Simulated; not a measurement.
Reaction (atomization): `[CH3][Sn]([NH2])([NH2])[NH2]` → C• + 9 H• + 3 N• + Sn•

Gas-phase electronic energies from the program, PBE0-D4/def2-TZVP geometries. CCSD(T)/CBS adds triple-zeta CCSD(T) − MP2 to the extrapolated MP2 energy (def2 sets, frozen cores). This one scheme is used for every species, atoms too. For atomizations the MP2-based limit and the directly extrapolated one differ by several kJ/mol either way, and by 10 to 25 for some Ge, Se and Sn compounds, so smaller differences from it don't rank the levels. Functionals use def2-TZVPP. B3LYP here is the variant with VWN-RPA as its local correlation; programs differ in this. HSE06 is defined as in plane-wave codes. Open shells (•) are unrestricted, without spin–orbit coupling. Spin–orbit coupling would lower the free atoms: a little for C; strongly for Sn. Elements past krypton have def2 core potentials. Bonds to Sn are less sure, by a few kJ/mol each and by 10 to 20 or more in all where they break to atoms, as the def2 sets lack core-valence functions. One conformer a species, not always the lowest.

```csv
level,ΔE (kcal/mol),difference from CCSD(T)/CBS
B97M-V,1114.0,-7.4
r2SCAN0-D4,1085.2,-36.2
HSE06-D4,1109.2,-12.2
BHLYP-D4,1078.6,-42.8
PBE-QIDH,1095.8,-25.6
PBE,1127.2,5.8
revPBE,1085.9,-35.5
PBE0,1102.8,-18.6
B3LYP,1106.4,-15.0
BHLYP,1069.9,-51.5
CAM-B3LYP,1115.6,-5.8
HF/def2-SVP,730.0,-391.4
CCSD/def2-TZVPP,1064.3,-57.1
CCSD(T)/def2-TZVPP,1083.1,-38.3
HF/def2-QZVPP,745.4,-376.0
CCSD/CBS(def2),1102.7,-18.7
CCSD(T)/CBS,1121.4,0
```

Largest T1 diagnostic among the species: 0.012.

At CCSD(T), def2-SVP lies −101.4 kcal/mol from the extrapolated value and def2-TZVPP −38.3 kcal/mol: correlation converges slowly with the basis, and small sets miss more of it in the bonded molecule than in its fragments. The D4 term adds +10.7 kcal/mol with B3LYP and +5.8 kcal/mol with PBE0; it sums over pairs of atoms, weighted by their polarisabilities, and B3LYP, whose exchange is more repulsive, gets the larger term. In def2-TZVPP, CCSD(T) changes the Hartree–Fock value by +340.5 kcal/mol (the triples alone add +18.7 kcal/mol) and MP2 changes it by +346.7 kcal/mol; breaking electron pairs costs correlation energy, which Hartree–Fock lacks.

Wall times of runs on species here (14 atoms): BHLYP-D4/def2-TZVPP single point, 3.2 s; r2SCAN0-D4/def2-TZVPP single point, 4.2 s; B97M-V/def2-TZVPP single point, 7 s; MP2/def2-QZVPP single point, 28 s; PBE0-D4/def2-TZVP relaxation, 75 s; CCSD(T)/def2-TZVPP single point, 10 min. They ran on 4 threads of Intel Xeon Platinum 8488C. The hosts were shared, and the program was a development build.
